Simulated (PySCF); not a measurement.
This PySCF input asks for the NMR shieldings of `C1=[O+][BH2-]O[C@@H](OC)[C@@H]1F`, C4H8BFO3; the geometry comes from GFN2-xTB.

```python
import basis_set_exchange as bse
import numpy as np
from pyscf import gto, dft
from pyscf.prop import nmr

atoms = """
C     2.632279   -0.220979    0.009650
O     1.428320   -0.935732    0.215426
C     0.293435   -0.231548   -0.172386
O     0.098542    0.865024    0.617015
B    -1.103644    1.662721    0.413308
O    -2.273970    0.792214    0.003274
C    -2.165758   -0.421391   -0.211877
C    -0.923651   -1.193889    0.032878
F    -0.903002   -2.284623   -0.798794
H     2.787032   -0.023480   -1.057291
H     3.426109   -0.860115    0.388124
H     2.616107    0.725851    0.554255
H     0.355096    0.029088   -1.253964
H    -1.392908    2.207390    1.421984
H    -1.049669    2.410079   -0.520802
H    -2.985154   -0.941552   -0.712871
H    -0.846161   -1.567028    1.062162
"""
names = dict.fromkeys(["C", "O", "B", "F", "H"], "pcSseg-1")
basis = {el: gto.basis.parse(bse.get_basis(n, elements=[el], fmt="nwchem")) for el, n in names.items()}
mol = gto.M(atom=atoms, basis=basis, charge=0, verbose=0)
mf = dft.RKS(mol, xc="PBE0")
mf.grids.level = 2
mf.grids.alignment = dft.numint.BLKSIZE   # the property module wants whole blocks of grid points
mf.conv_tol = 1e-9
mf.kernel()

calc = nmr.RKS(mf)   # GIAO
C = mf.mo_coeff
Co = C[:, mf.mo_occ > 0]
resp = mf.gen_response(singlet=True, hermi=2)
def vind(x):   # induced exchange potential for any number of trial vectors
    d = np.einsum("pi,xij,qj->xpq", C, 2 * x.reshape(-1, C.shape[1], Co.shape[1]), Co, optimize=True)
    return np.einsum("xpq,pi,qj->xij", resp(d - d.transpose(0, 2, 1)), C, Co, optimize=True).ravel()
mo1, _ = nmr.rhf.solve_mo1(calc, with_cphf=vind)
sigma = calc.kernel(mo1)
for i, s in enumerate(sigma):   # ppm
    w = np.linalg.eigvalsh((s + s.T) / 2)
    print("%2d %-2s iso %8.1f  s11 %8.1f  s22 %8.1f  s33 %8.1f" % (i, mol.atom_pure_symbol(i), w.mean(), *w))
```

Q: Give the expected output.

A: 
```
 0 C  iso    130.5  s11     96.3  s22    112.4  s33    182.8
 1 O  iso    266.8  s11    211.2  s22    263.4  s33    325.8
 2 C  iso     88.9  s11     72.2  s22     91.2  s33    103.3
 3 O  iso    213.1  s11    107.8  s22    254.1  s33    277.3
 4 B  iso    100.2  s11     93.2  s22     95.4  s33    112.0
 5 O  iso   -186.6  s11   -577.0  s22   -336.4  s33    353.4
 6 C  iso    -28.4  s11   -116.3  s22    -67.4  s33     98.5
 7 C  iso     89.2  s11     73.3  s22     87.7  s33    106.6
 8 F  iso    395.7  s11    343.1  s22    406.6  s33    437.6
 9 H  iso     28.4  s11     24.6  s22     26.0  s33     34.7
10 H  iso     27.8  s11     23.8  s22     25.6  s33     34.0
11 H  iso     27.5  s11     22.6  s22     26.5  s33     33.3
12 H  iso     27.0  s11     24.7  s22     26.1  s33     30.2
13 H  iso     27.8  s11     24.7  s22     27.2  s33     31.4
14 H  iso     27.7  s11     24.9  s22     27.6  s33     30.7
15 H  iso     22.2  s11     20.1  s22     21.5  s33     25.1
16 H  iso     26.9  s11     23.7  s22     27.9  s33     29.0
```

These numbers come from an equivalent density-fitted implementation of the same equations, which agrees with the script to about 0.01 ppm for H and up to a few tenths of a ppm for heavy atoms, so last digits may differ.

Size and cost of the density-fitted run: 193 basis functions, 32 s wall time on 1 thread of an Arm Neoverse V2, shared host; peak memory 0.89 GiB.
